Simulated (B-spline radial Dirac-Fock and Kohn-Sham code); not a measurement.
Photoabsorption cross section of Th²⁺ by shell

System: Th²⁺, [Rn] 5f1 6d1.

Model: Dirac-Hartree-Slater photoionisation with all multipoles and Dirac-Fock thresholds. Program: a radial finite-basis atomic code.

Computed thresholds (eV): K 109660.1, L1 20495.0, L2 19710.1, L3 16317.5, M1 5208.4, M2 4854.7, M3 4070.6, M4 3510.0, M5 3351.4, N1 1353.2, N2 1194.5, N3 990.7, N4 735.9, N5 698.3, N6 361.9, N7 352.6, O1 315.4, O2 252.9, O3 206.8, O4 112.3, O5 105.4, O6 17.29, O7 16.82, P1 63.85, P2 44.24, P3 36.35, P4 16.82, P5 16.47.

| photon energy (eV) | total (b) | K (%) | L (%) | M (%) | N (%) | O (%) | P (%) |
| --- | --- | --- | --- | --- | --- | --- | --- |
| 203 | 584800 | – | – | – | – | 75.9 | 24.1 |
| 240 | 672800 | – | – | – | – | 83.5 | 16.5 |
| 710 | 3.836e+06 | – | – | – | 90.9 | 8.4 | 0.7 |
| 1253.6 | 1.704e+06 | – | – | – | 90.0 | 9.2 | 0.7 |
| 2000 | 673400 | – | – | – | 88.1 | 11.0 | 0.9 |
| 5200 | 308900 | – | – | 75.4 | 20.6 | 3.6 | 0.4 |
| 6000 | 227500 | – | – | 76.4 | 19.6 | 3.6 | 0.4 |
| 7900 | 114900 | – | – | 76.1 | 19.6 | 3.8 | 0.4 |
| 8047.8 | 109700 | – | – | 76.1 | 19.6 | 3.8 | 0.4 |
| 12000 | 39750 | – | – | 75.9 | 19.6 | 4.1 | 0.5 |
| 17479.3 | 35800 | – | 58.2 | 31.6 | 8.2 | 1.8 | 0.2 |
| 19800 | 35900 | – | 69.8 | 22.8 | 5.9 | 1.3 | 0.2 |
| 22162.9 | 31180 | – | 74.2 | 19.5 | 5.1 | 1.1 | 0.2 |
| 40000 | 6739 | – | 75.2 | 18.6 | 4.9 | 1.1 | 0.2 |
| 53600 | 3092 | – | 75.4 | 18.5 | 4.9 | 1.1 | 0.2 |
